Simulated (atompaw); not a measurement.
**Pseudopotential generation for Bk: PAW (atompaw), PBE, scalar-relativistic.**

* Element: Bk (Z = 97)
* Generator: atompaw 4.2.0.5
* Type: PAW
* Functional: PBE
* Relativity: scalar-relativistic
* Frozen core: [Xe] 4f14 5d10
* Valence charge: 19
* Reference configuration: 5f8 6s2 6p6 6d1 7s2 7p0
* Partial waves: 6s (bound); 7s (bound); 6p (bound); 7p (bound, empty); 6d (bound); 6d channel at 3.35 Ry; 5f (bound); 5f channel at 0.2 Ry
* Local potential: troulliermartins scheme with l = 4 at 0 Ry, radius 2.05 bohr
* Core correction: smooth core density matched at 1.65 bohr
* Augmentation charge: gaussian compensation charge, radius 2.10 bohr; PAW radius 2.30 bohr; waves and projectors: bloechl

What the tests gave:

```
Cutoffs needed                                           : 60 Ry and 70 Ry (the cutoffs (Ry, on a coarse ladder) from which the occupation-weighted sum of valence levels, in a spherical-Bessel basis at the reference potential, stays within 10 and 1 mRy of its value at 400 Ry)
Ghost test                                               : no extra level below or beside the all-electron valence levels (s, p, d, f tested) (spherical-Bessel basis up to 400 Ry, 20 bohr box)
Lowest eigenvalue of the overlap operator                : 0.27 (s channel)
Overlap eigenvalues printed by atompaw (projector basis) : 0.0476, 0.0813, 0.282, 0.47, 2.56, 3.26, 5.55, 6.88
Warning                                                  : the pseudo core plus compensation charge is negative at some radii, so no UPF file was written
Share of each valence orbital outside the PAW sphere     : 6s 2 %, 7s 90 %, 6p 12 %, 7p 98 %, 6d 68 %, 5f 4 %
```

Generation and tests took about 11 s on one core of a shared server CPU.
